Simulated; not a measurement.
Problem. These are the eigenvalues of the occupied orbitals of an atom or ion with whole-number occupations (eV). Calculated with a radial shooting solver on a logarithmic mesh with Libxc functionals: Dirac Kohn-Sham, PBE, spin-unpolarised, spherical densities, finite nucleus; Fermi nuclear charge, rms radius of each element as measured or else 0.836 A^(1/3) + 0.57 fm.

1s1/2: -125109.8
2s1/2: -23681.11
2p1/2: -22890.51
2p3/2: -18396.41
3s1/2: -6063.041
3p1/2: -5696.219
3p3/2: -4652.039
3d3/2: -4066.728
3d5/2: -3858.699
4s1/2: -1596.795
4p1/2: -1428.510
4p3/2: -1151.868
4d3/2: -883.0419
4d5/2: -832.6880
4f5/2: -478.8761
4f7/2: -465.3924
5s1/2: -383.3935
5p1/2: -316.2274
5p3/2: -248.2263
5d3/2: -149.3637
5d5/2: -139.2128
6s1/2: -81.7155
6p1/2: -61.5645
6p3/2: -49.8127
5f5/2: -34.5180
7p1/2: -19.9836

Which element is it, and in what charge state? The configuration may be excited. Open shells, if any, fill j = l - 1/2 first.

Solution. Z = 95, americium, charge +3: Am3+ in [Hg] 5f6 6p5 7p1. The list shows which subshells hold electrons but not how many an open one holds; the 1s level, -4597.7 hartree, gives Z - s = 95.9 by -(Z - s)^2/2, which with screening and relativity narrows Z to a few neighbours, and the depths of the outer levels then fix element, charge and occupations together.

The run behind this took 0.28 s of wall time on one thread of Arm Neoverse N1. The host was shared with other jobs.
